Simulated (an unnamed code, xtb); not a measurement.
PBE against CCSD(T) for BH3N, multiplicity 2. Each level is taken at its own relaxed geometries (xtb for GFN1-xTB; the unnamed code for the rest; where no basis is named, def2-TZVP; correlated levels with the program's default frozen cores; DFT functionals carry a dispersion term only where D3 is named).

The structure compared is the lowest at CCSD(T) among those that both levels reach and that pass the checks made (modes over 15 cm⁻¹, clear bonding, no singlet with degenerate open orbitals and, where defined, T1 under 0.022 for singlets or 0.03 for open shells and <S²> within 0.1 of the pure value). Its geometry at PBE:

```xyz
5

B      0.8348    -0.1803     0.3828
N     -0.4978     0.0184     0.0814
H      1.7491    -0.0365    -0.3832
H     -0.8392     0.3111    -0.8356
H     -1.2470    -0.1127     0.7548
```
Charge 0, spin multiplicity 2.

| quantity | GFN1-xTB | HF | PBE | CAM-B3LYP | MP2/6-31G* | MP2 | CCSD(T) |
|---|---|---|---|---|---|---|---|
| mean B–H bond (Å) | 1.199 | 1.189 | 1.201 | 1.191 | 1.194 | 1.191 | (withheld) |
| mean N–B bond (Å) | 1.387 | 1.377 | 1.381 | 1.372 | 1.387 | 1.382 | (withheld) |
| mean N–H bond (Å) | 1.006 | 0.994 | 1.019 | 1.009 | 1.013 | 1.009 | (withheld) |
| highest mode (cm⁻¹) | 3579 | 3873 | 3533 | 3650 | 3711 | 3678 | (withheld) |
| harmonic zero-point energy (kcal/mol) | 21.92 | 24.27 | 22.23 | 23.04 | 23.47 | 23.15 | (withheld) |

Q: Estimate the withheld CCSD(T) values from the levels shown.

A: 
- mean B–H bond (Å), CCSD(T): 1.195
- mean N–B bond (Å), CCSD(T): 1.384
- mean N–H bond (Å), CCSD(T): 1.011
- highest mode (cm⁻¹), CCSD(T): 3634
- harmonic zero-point energy (kcal/mol), CCSD(T): 22.91

PBE − CCSD(T): mean B–H bond (Å) +0.006; mean N–B bond (Å) -0.003; mean N–H bond (Å) +0.008; highest mode (cm⁻¹) -101; harmonic zero-point energy (kcal/mol) -0.67.

The ab initio and DFT runs are unrestricted. Only some starts were tried; other isomers or loose complexes may lie lower. Modes are matched by rank, not by symmetry. 

CCSD(T) is a level with limits of its own, so these are differences from it and not errors. Differences are taken before rounding.
Like structures have the same bonds, angles within 12° and torsions within 30°; open shells and d-metal species must also agree within 0.045 Å and 12 % in the top mode, and such a diatomic may not be both longer by over 0.015 Å and stiffer by over 3 % at one level, to screen out the grossest mismatches of electronic state.
GFN1-xTB: This xTB method has no spin polarisation; the multiplicity only sets the occupations.
Bonds are judged by distance (1.2 times the sum of covalent radii, 1.32 for bridging hydrogen, 1.5 where pieces are held stiffly; atoms across a flat four-ring of two O, N, S or halogen bridges, and doubly bridged s-block atoms, are not joined).
